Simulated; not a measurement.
Reaction (formal exchange of groups at the Si–C bond): `OC#C[SiH3]` + `[SiH3]Br` → `[SiH3][SiH2]Br` + `C#CO`

Computed with an electronic-structure code on PBE0-D4/def2-TZVP structures; ΔE is electronic, products minus reactants. CCSD(T)/CBS is the MP2 limit (def2-TZVPP, def2-QZVPP) plus CCSD(T) − MP2 in def2-TZVPP, frozen cores. This one scheme is used for every species. DFT in def2-TZVPP. For Br outer-core shells are correlated without core-valence functions, which leaves a few kJ/mol of doubt a bond. Scalar relativity is left out up to krypton. Each species was taken in one conformer, which may not be the lowest.

`OC#C[SiH3]`:

Cartesian coordinates in Å:
```
O -2.354 -0.193 1.461
C -1.258 -0.098 0.776
C -0.266 0.045 0.101
Si 1.224 0.246 -0.904
H -2.283 -0.896 2.119
H 1.817 1.590 -0.687
H 2.220 -0.787 -0.521
H 0.900 0.093 -2.345
```

`[SiH3]Br`:

Cartesian coordinates in Å:
```
Si -0.043 -0.033 -0.154
Br 0.537 0.421 1.939
H -1.068 0.946 -0.578
H -0.588 -1.409 -0.200
H 1.163 0.075 -1.007
```

`[SiH3][SiH2]Br`:

Z-matrix (Å, degrees):
```
Si
Si 1 2.336
H 1 1.486 2 109.3
H 1 1.488 2 109.7 3 119.9
H 1 1.485 2 109.4 3 -120.1
Br 2 2.231 1 108.3 3 60.1
H 2 1.485 1 112.1 3 -58.4
H 2 1.485 1 112.2 3 178.6
```

`C#CO`:

Cartesian coordinates in Å:
```
C 0.677 -0.326 -0.820
C -0.052 -0.127 0.109
O -0.840 0.015 1.135
H 1.324 -0.497 -1.646
H -1.110 0.936 1.223
```

CCSD(T)/CBS gives +41.7 kJ/mol.

Another level gave +43.7 kJ/mol. Which?
A. MP2/def2-TZVPP
B. revPBE/def2-TZVPP
C. BLYP/def2-TZVPP
D. HF/def2-TZVPP

C. BLYP 43.7, MP2/def2-TZVPP 51.5, revPBE 33.8, HF/def2-TZVPP 55.7 kJ/mol.

Largest T1 diagnostic among the species: 0.013.

In def2-TZVPP, CCSD(T) changes the Hartree–Fock value by −12.2 kJ/mol (the triples alone add −0.4 kJ/mol) and MP2 changes it by −4.2 kJ/mol. From BLYP to BHLYP (50 % exact exchange), in def2-TZVPP and without D4, ΔE moves by +5.2 kJ/mol. Leaving LDA and LC-ωPBE aside and taking each functional with its dispersion term where it has one, the values, not all of them listed here, spread over 17.6 kJ/mol, from PBE-D4 to B2PLYP.

CCSD(T)/CBS has its own doubt, a few kJ/mol and more with outer-core shells, so smaller differences from it don't rank the levels.

Wall times of runs on species here (5 to 8 atoms): LC-wPBE/def2-TZVPP single point (3 runs), 0.55 to 2.1 s each on 4 threads; PBE-D4/def2-TZVPP single point (4 runs), 0.5 to 3.1 s each on 2 to 4 threads; PBE0-D4/def2-TZVP relaxation (4 runs), 3.5 to 21 s each on 2 to 4 threads; MP2/def2-QZVPP single point (2 runs), 13 to 26 s each on 2 to 4 threads; PBE0-D4/def2-TZVP vibrational analysis (4 runs), 10 s to 2.9 min each on 2 to 4 threads; CCSD(T)/def2-QZVPP single point (2 runs), 33 to 89 s each on 4 threads. They ran on Arm Neoverse V1 or Arm Neoverse V2 (where recorded). Some hosts were shared with other jobs. The program was a development build.
